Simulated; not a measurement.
C₇H₁₆CuN₂P⁻, that is Cu(nacnacMe)(PH3) with one electron more. Total charge -1; doublet. Geometry r2SCAN-D4/def2-SVP, that of the neutral singlet.

```xyz
27

Cu    0.885   -0.579    0.924
N     1.021   -0.527   -0.992
C     2.134   -1.120   -1.705
C     0.061    0.079   -1.692
C     0.166    0.130   -3.200
C    -1.077    0.695   -1.119
C    -1.470    0.811    0.235
C    -2.772    1.536    0.497
N    -0.775    0.326    1.265
C    -1.295    0.514    2.605
H     1.821   -1.901   -2.426
H     2.817   -1.594   -0.986
H     2.725   -0.378   -2.279
H     1.096    0.629   -3.520
H     0.193   -0.885   -3.631
H    -0.682    0.667   -3.644
H    -1.763    1.148   -1.837
H    -3.223    1.899   -0.435
H    -2.621    2.400    1.167
H    -3.501    0.877    0.998
H    -2.307    0.086    2.742
H    -1.359    1.581    2.897
H    -0.630    0.018    3.326
P     2.263   -1.408    2.327
H     3.196   -2.444    2.002
H     1.859   -2.012    3.560
H     3.236   -0.547    2.919
```

Single mean-field runs in def2-TZVP are fitted with def2-universal-jkfit. At PBE-D4/def2-TZVP, BLYP-D4/def2-TZVP, PBE0-D4/def2-TZVP the highest occupied level of the charge -1 doublet lies above zero (up to 2.84 eV). By energy differences it is unbound by 1.01 eV (vertical, to the charge 0 singlet, at BLYP-D4/def2-TZVP) and held by the finite basis. At PBE-D4/def2-TZVP, BLYP-D4/def2-TZVP the gap within one spin of the charge -1 doublet nearly closes, so an electron or hole may be smeared out by delocalisation error.

Q: Estimate the α-spin orbital energies around the gap (eV) with PBE-D4/def2-TZVP, BLYP-D4/def2-TZVP, PBE0-D4/def2-TZVP.

A: 
```tsv
orbital	PBE-D4/def2-TZVP	BLYP-D4/def2-TZVP	PBE0-D4/def2-TZVP
HOMO−5	-1.42	-1.48	-2.91
HOMO−4	-1.23	-1.27	-2.67
HOMO−3	-0.93	-0.96	-2.36
HOMO−2	-0.33	-0.33	-1.35
HOMO−1	-0.14	-0.14	-0.77
HOMO	2.83	2.84	2.59
LUMO	2.85	2.85	3.51
LUMO+1	2.95	3.02	3.63
LUMO+2	3.33	3.39	4.13
LUMO+3	3.72	3.67	4.67
LUMO+4	3.78	3.72	4.76
LUMO+5	4.36	4.31	5.45
β HOMO	-0.01	-0.04	-0.48
β LUMO	2.98	2.98	3.69
```

Wall-clock times with 27 atoms in the input: BLYP-D4/def2-TZVP single point, 9 s; PBE-D4/def2-TZVP single point, 9 s; PBE0-D4/def2-TZVP single point, 11 s. They ran on one NVIDIA H100 GPU, with 2 threads of AMD EPYC 7R13. Launch command: `dft run in.yaml --threads 2 --pin off --events-out ev --progress --plain --max-ram 22528MiB --backend cuda --devices 0, --max-vram 18GiB`. The times give a sense of scale, and aren't a controlled comparison. The hosts and some GPUs were shared, and the program was a development build.
